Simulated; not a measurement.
The same substitution along the group B, Al, Ga, In.

Isolated molecules relaxed with PBE0-D4/def2-TZVP; ΔE leaves out vibrations. CCSD(T)/CBS adds triple-zeta CCSD(T) − MP2 to the extrapolated MP2 energy (def2 sets, frozen cores). This one scheme is used for every species. DFT in def2-TZVPP. def2 core potentials past Kr. For Ga, Ge, In outer-core shells are correlated without core-valence functions, which leaves a few kJ/mol of doubt a bond. Scalar relativity is left out up to krypton. One conformer a species, not always the lowest.

```
                                                                                                reaction  B2PLYP (eV)  ωB97M-V (eV)  CCSD(T)/CBS(def2) (eV)
                      `CCB(Cl)Cl` + `[OH][Ge]([OH])([Cl])[Cl]` → `C[O][Ge]([OH])([Cl])[Cl]` + `CB(Cl)Cl`         0.43          0.46                    0.48
`C[CH2][Al]([Cl])[Cl]` + `[OH][Ge]([OH])([Cl])[Cl]` → `C[O][Ge]([OH])([Cl])[Cl]` + `[CH3][Al]([Cl])[Cl]`         0.35          0.36                    0.38
`C[CH2][Ga]([Cl])[Cl]` + `[OH][Ge]([OH])([Cl])[Cl]` → `C[O][Ge]([OH])([Cl])[Cl]` + `[CH3][Ga]([Cl])[Cl]`         0.39          0.41                    0.45
`C[CH2][In]([Cl])[Cl]` + `[OH][Ge]([OH])([Cl])[Cl]` → `C[O][Ge]([OH])([Cl])[Cl]` + `[CH3][In]([Cl])[Cl]`         0.40          0.40                    0.45
```

Largest T1 diagnostic: 0.012, for `[CH3][In]([Cl])[Cl]`.

Wall-clock times of runs on species here: PBE0-D4/def2-TZVP vibrational analysis (9 runs), 49 s to 3.9 min each. They ran on 2 to 4 threads of various AMD EPYC, Arm Neoverse and Intel Xeon processors, plus one NVIDIA H100 GPU for one of the runs. Shared hosts and GPUs; development build.
